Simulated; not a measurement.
All-electron atom: Pt44+ in [Ar] 3d10 4s2 4p4.

All-electron calculation, scalar-relativistic Kohn-Sham, PBE, spin-polarised, spherical densities, point nucleus; open shells are filled with parallel spins first (spin-orbit coupling, left out, can overturn this in heavy ions). Program: a radial shooting solver on a logarithmic mesh with Libxc functionals.

Energy parts (eV):
total: -465614.60
kinetic: 523411.56
electron-nucleus: -1076350.89
Hartree: 94652.88
exchange-correlation: -7328.15

Orbitals (lengths in bohr, moments of r in powers of bohr; r(max) is where P^2 peaks; r(90%) holds 90 % of the orbital's charge):
| orbital | occ. | eigenvalue (eV) | <r^2> | r(max) | r(90%) | <r^4> |
|---|---|---|---|---|---|---|
| 1s up | 1 | -80610.04 | 0.0004059 | 0.01061 | 0.0313 | 4.513e-07 |
| 1s down | 1 | -80607.86 | 0.0004058 | 0.01061 | 0.0313 | 4.513e-07 |
| 2s up | 1 | -15936.41 | 0.006184 | 0.06118 | 0.112 | 0.00006612 |
| 2s down | 1 | -15935.23 | 0.006184 | 0.06118 | 0.112 | 0.00006611 |
| 2p up | 3 | -14100.43 | 0.005185 | 0.05055 | 0.106 | 0.00005323 |
| 2p down | 3 | -14098.59 | 0.005186 | 0.05056 | 0.106 | 0.00005323 |
| 3s up | 1 | -5307.133 | 0.03887 | 0.1713 | 0.270 | 0.002253 |
| 3s down | 1 | -5305.268 | 0.03885 | 0.1714 | 0.270 | 0.002249 |
| 3p up | 3 | -4769.945 | 0.03951 | 0.1701 | 0.275 | 0.002413 |
| 3p down | 3 | -4767.814 | 0.03948 | 0.1701 | 0.275 | 0.002408 |
| 3d up | 5 | -4206.557 | 0.03230 | 0.1380 | 0.257 | 0.001790 |
| 3d down | 5 | -4204.552 | 0.03227 | 0.1380 | 0.257 | 0.001785 |
| 4s up | 1 | -2507.812 | 0.1539 | 0.3648 | 0.523 | 0.03275 |
| 4s down | 1 | -2498.114 | 0.1539 | 0.3646 | 0.523 | 0.03281 |
| 4p up | 3 | -2306.451 | 0.1641 | 0.3760 | 0.542 | 0.03770 |
| 4p down | 1 | -2296.806 | 0.1642 | 0.3757 | 0.543 | 0.03782 |

The highest occupied level is 4p down at -2296.8 eV. Summed over all electrons, <r^2> = 1.646 bohr^2, which gives a Langevin (diamagnetic) susceptibility term of -1.3 x 10^-6 cm^3/mol. The density falls to 0.001 e/bohr^3 at r = 0.95 bohr.

The calculation behind this took 0.18 s of wall time on one thread of Arm Neoverse V2. The host was shared with other jobs.
